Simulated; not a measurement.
**Molecular dynamics of Si$_{16}$O**

input.yaml

```yaml
accuracy: low
crystal:
  lattice:
    - [0.0, 5.43, 5.43]
    - [5.43, 0.0, 5.43]
    - [5.43, 5.43, 0.0]
  atoms:
    - { symbol: Si, position: [0.00293448, 0.00392144, -0.01053667] }
    - { symbol: Si, position: [0.12681752, 0.12875109, 0.1105783] }
    - { symbol: Si, position: [-0.04067492, 0.01366422, 0.47658928] }
    - { symbol: Si, position: [0.12000014, 0.17353066, 0.62407259] }
    - { symbol: Si, position: [8.82e-06, 0.50457994, 0.00850255] }
    - { symbol: Si, position: [0.1301359, 0.63052232, 0.12798893] }
    - { symbol: Si, position: [0.00848722, 0.54512417, 0.50089859] }
    - { symbol: Si, position: [0.13383444, 0.65808786, 0.63505128] }
    - { symbol: Si, position: [0.50046688, 0.00155724, -0.02189441] }
    - { symbol: Si, position: [0.62688007, 0.13152821, 0.09714511] }
    - { symbol: Si, position: [0.47681115, -0.0016814, 0.47065811] }
    - { symbol: Si, position: [0.58808144, 0.12455639, 0.60505064] }
    - { symbol: Si, position: [0.50434507, 0.5055236, -0.01270162] }
    - { symbol: Si, position: [0.62572616, 0.627511, 0.11843339] }
    - { symbol: Si, position: [0.50509213, 0.49930355, 0.49333723] }
    - { symbol: Si, position: [0.63381788, 0.62725765, 0.61238553] }
    - { symbol: O, position: [0.94095802, 0.19800826, 0.54474267] }
magnetization:
  spin_polarized: true
basis:
  ecutwfc: 420.0
kpoints:
  mp_grid: { grid: [2, 2, 2] }
hamiltonian:
  xc: pbesol
  pseudopotentials: { kind: paw, paw: { folder: soft_1 } }
scf:
  occupations: { method: fermi_dirac, width: 0.05 }
  lower_state_search: "off"
md:
  timestep: 1
  n_steps: 170
  ensemble: nvt_langevin
  temperature: 1500.0
  initial_velocities: maxwell_boltzmann
  seed: 733394
  friction: 0.05
```

Run as:

```bash
$ dft run input.yaml --threads 1 --pin off --max-ram 3072MiB --backend cpu --events-out ev --progress --plain --runs-dir out
```

It starts from a relaxed structure.

Output, in part (step lines):

```
md step     0: t =     0.00 fs  T =  1411.8 K  F+E_penalty+E_count = -10503.38494767 eV  E_kin = 3.102240 eV  (12 SCF iters)
md step     1: t =     1.00 fs  T =  1439.3 K  F+E_penalty+E_count = -10503.37023577 eV  E_kin = 3.162817 eV  (7 SCF iters)
md step     2: t =     2.00 fs  T =  1462.6 K  F+E_penalty+E_count = -10503.32706266 eV  E_kin = 3.213990 eV  (6 SCF iters)
md step     3: t =     3.00 fs  T =  1558.3 K  F+E_penalty+E_count = -10503.25377814 eV  E_kin = 3.424157 eV  (6 SCF iters)
md step     4: t =     4.00 fs  T =  1587.8 K  F+E_penalty+E_count = -10503.15254273 eV  E_kin = 3.489085 eV  (6 SCF iters)
md step     5: t =     5.00 fs  T =  1447.9 K  F+E_penalty+E_count = -10503.03350390 eV  E_kin = 3.181596 eV  (7 SCF iters)
md step     6: t =     6.00 fs  T =  1277.0 K  F+E_penalty+E_count = -10502.90239753 eV  E_kin = 2.806177 eV  (7 SCF iters)
md step     7: t =     7.00 fs  T =  1289.8 K  F+E_penalty+E_count = -10502.76273989 eV  E_kin = 2.834341 eV  (6 SCF iters)
[... lines left out ...]
md step   170: t =   170.00 fs  T =  1157.7 K  F+E_penalty+E_count = -10499.27729954 eV  E_kin = 2.543916 eV  (7 SCF iters)
```

The steps, from the saved trajectory:

```json
{"time (fs)": "0.0", "T (K)": "1412", "potential energy less start (eV)": "0.000"}
{"time (fs)": "5.0", "T (K)": "1448", "potential energy less start (eV)": "0.351"}
{"time (fs)": "10.0", "T (K)": "1080", "potential energy less start (eV)": "1.086"}
{"time (fs)": "15.0", "T (K)": "961", "potential energy less start (eV)": "1.657"}
{"time (fs)": "20.0", "T (K)": "1004", "potential energy less start (eV)": "1.948"}
{"time (fs)": "25.0", "T (K)": "982", "potential energy less start (eV)": "2.273"}
{"time (fs)": "30.0", "T (K)": "1140", "potential energy less start (eV)": "2.398"}
{"time (fs)": "35.0", "T (K)": "1484", "potential energy less start (eV)": "2.532"}
{"time (fs)": "40.0", "T (K)": "1537", "potential energy less start (eV)": "2.453"}
{"time (fs)": "45.0", "T (K)": "1734", "potential energy less start (eV)": "2.456"}
{"time (fs)": "50.0", "T (K)": "1925", "potential energy less start (eV)": "2.714"}
{"time (fs)": "55.0", "T (K)": "1494", "potential energy less start (eV)": "2.998"}
{"time (fs)": "60.0", "T (K)": "1334", "potential energy less start (eV)": "3.200"}
{"time (fs)": "65.0", "T (K)": "1353", "potential energy less start (eV)": "3.215"}
{"time (fs)": "70.0", "T (K)": "2231", "potential energy less start (eV)": "3.379"}
{"time (fs)": "75.0", "T (K)": "2528", "potential energy less start (eV)": "3.683"}
{"time (fs)": "80.0", "T (K)": "2478", "potential energy less start (eV)": "4.074"}
{"time (fs)": "85.0", "T (K)": "1903", "potential energy less start (eV)": "4.154"}
{"time (fs)": "90.0", "T (K)": "2333", "potential energy less start (eV)": "4.260"}
{"time (fs)": "95.0", "T (K)": "1935", "potential energy less start (eV)": "4.460"}
{"time (fs)": "100.0", "T (K)": "1662", "potential energy less start (eV)": "4.227"}
{"time (fs)": "105.0", "T (K)": "1580", "potential energy less start (eV)": "3.750"}
{"time (fs)": "110.0", "T (K)": "1727", "potential energy less start (eV)": "2.991"}
{"time (fs)": "115.0", "T (K)": "1879", "potential energy less start (eV)": "2.815"}
{"time (fs)": "120.0", "T (K)": "1777", "potential energy less start (eV)": "2.958"}
{"time (fs)": "125.0", "T (K)": "1699", "potential energy less start (eV)": "3.111"}
{"time (fs)": "130.0", "T (K)": "1418", "potential energy less start (eV)": "3.299"}
{"time (fs)": "135.0", "T (K)": "1339", "potential energy less start (eV)": "3.269"}
{"time (fs)": "140.0", "T (K)": "1462", "potential energy less start (eV)": "2.751"}
{"time (fs)": "145.0", "T (K)": "1722", "potential energy less start (eV)": "2.130"}
{"time (fs)": "150.0", "T (K)": "1537", "potential energy less start (eV)": "2.340"}
{"time (fs)": "155.0", "T (K)": "1775", "potential energy less start (eV)": "2.880"}
{"time (fs)": "160.0", "T (K)": "1571", "potential energy less start (eV)": "3.324"}
{"time (fs)": "165.0", "T (K)": "1398", "potential energy less start (eV)": "3.942"}
{"time (fs)": "170.0", "T (K)": "1158", "potential energy less start (eV)": "4.108"}
```

All steps were run. The mean temperature of the second half is 11 % above the set value. A run of 0.17 ps of so small a system gives no equilibrium averages. Limits of this set-up: coarse k mesh, PAW files made for another functional, low accuracy level.

Mean squared displacements from the first frame to the last, about the centre of mass: Si 0.13 Å², O 0.27 Å².

Last frame:

```xyz
17
Lattice="0.0000 5.4300 5.4300 5.4300 0.0000 5.4300 5.4300 5.4300 0.0000" Properties=species:S:1:pos:R:3
Si -0.130 -0.007 -0.331
Si 1.350 1.101 1.086
Si 2.727 2.229 -0.426
Si 4.499 3.947 1.152
Si 2.807 0.053 2.880
Si 3.901 1.591 4.158
Si 5.507 2.161 2.574
Si 7.053 3.712 3.927
Si -0.360 2.404 2.491
Si 1.044 3.763 3.762
Si 2.290 4.631 1.832
Si 3.951 5.799 3.416
Si 2.432 2.780 5.225
Si 4.057 4.026 6.570
Si 5.463 4.942 5.320
Si 6.749 6.457 6.253
O 4.275 8.127 5.517
```

The run took 19 min on 1 thread of Arm Neoverse V1 (shared host), peak memory 0.62 GiB.
